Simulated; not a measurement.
Po XXI, 64 electrons, occupied as [Kr] 4d10 4f14 5s2 5p2. All-electron calculation, Dirac Kohn-Sham, HCTH/407, spin-unpolarised, spherical densities, point nucleus; open shells are shared between the two j in proportion to 2j + 1. Program: a radial shooting solver on a logarithmic mesh with Libxc functionals.

Normalised radial functions P(r) = r R(r) (large component), r in bohr:

r,4d5/2,4f5/2,5s1/2
0.001511,0.0001,0.0000,0.1533
0.001731,0.0001,0.0000,0.1668
0.001967,0.0001,0.0000,0.1800
0.002254,0.0002,0.0000,0.1944
0.002562,0.0003,0.0000,0.2081
0.002935,0.0005,0.0000,0.2224
0.003362,0.0007,0.0000,0.2362
0.003821,0.0010,0.0000,0.2481
0.004378,0.0015,0.0000,0.2589
0.004976,0.0021,0.0000,0.2668
0.005701,0.0030,0.0000,0.2717
0.006531,0.0044,0.0001,0.2719
0.007423,0.0063,0.0001,0.2666
0.008505,0.0091,0.0001,0.2540
0.009666,0.0129,0.0002,0.2341
0.01107,0.0185,0.0004,0.2032
0.01269,0.0264,0.0006,0.1612
0.01442,0.0366,0.0009,0.1109
0.01652,0.0516,0.0015,0.0461
0.01878,0.0707,0.0023,-0.0247
0.02151,0.0979,0.0036,-0.1077
0.02445,0.1318,0.0056,-0.1893
0.02801,0.1785,0.0088,-0.2737
0.03209,0.2386,0.0139,-0.3469
0.03648,0.3091,0.0209,-0.3963
0.04179,0.3997,0.0322,-0.4169
0.0475,0.4997,0.0477,-0.3968
0.05441,0.6187,0.0716,-0.3254
0.06234,0.7449,0.1058,-0.2004
0.07085,0.8606,0.1504,-0.0395
0.08118,0.9653,0.2148,0.1600
0.09226,1.0285,0.2948,0.3482
0.1057,1.0352,0.4037,0.5101
0.1201,0.9635,0.5302,0.5883
0.1376,0.7864,0.6898,0.5570
0.1577,0.4977,0.8708,0.3906
0.1792,0.1326,1.0523,0.1230
0.2053,-0.3248,1.2432,-0.2301
0.2334,-0.7756,1.4047,-0.5530
0.2674,-1.2143,1.5371,-0.7917
0.3063,-1.5477,1.6100,-0.8383
0.3482,-1.7207,1.6122,-0.6674
0.3989,-1.7356,1.5400,-0.2764
0.4533,-1.6025,1.4072,0.2169
0.5194,-1.3455,1.2117,0.7567
0.595,-1.0281,0.9820,1.1855
0.6763,-0.7289,0.7575,1.4018
0.7748,-0.4555,0.5335,1.4008
0.8806,-0.2622,0.3535,1.2138
1.009,-0.1277,0.2062,0.9012
1.147,-0.0564,0.1113,0.5934
1.314,-0.0201,0.0508,0.3270
1.505,-0.0059,0.0198,0.1513
1.711,-0.0015,0.0069,0.0611
1.96,-0.0003,0.0018,0.0188
2.228,0.0000,0.0004,0.0050
2.552,0.0000,0.0001,0.0009

4d5/2: eigenvalue -901.43 eV, 1 radial node at r = 0.187 bohr, <r> = 0.413 bohr, 90 % of the charge inside 0.612 bohr. 4f5/2: eigenvalue -628.58 eV, 0 radial nodes, <r> = 0.410 bohr, 90 % of the charge inside 0.640 bohr. 5s1/2: eigenvalue -587.89 eV, 4 radial nodes at r = 0.0180, 0.0729, 0.188, 0.429 bohr, <r> = 0.745 bohr, 90 % of the charge inside 1.04 bohr.

The calculation behind this took 0.15 s (wall time) on one thread (processor not recorded).
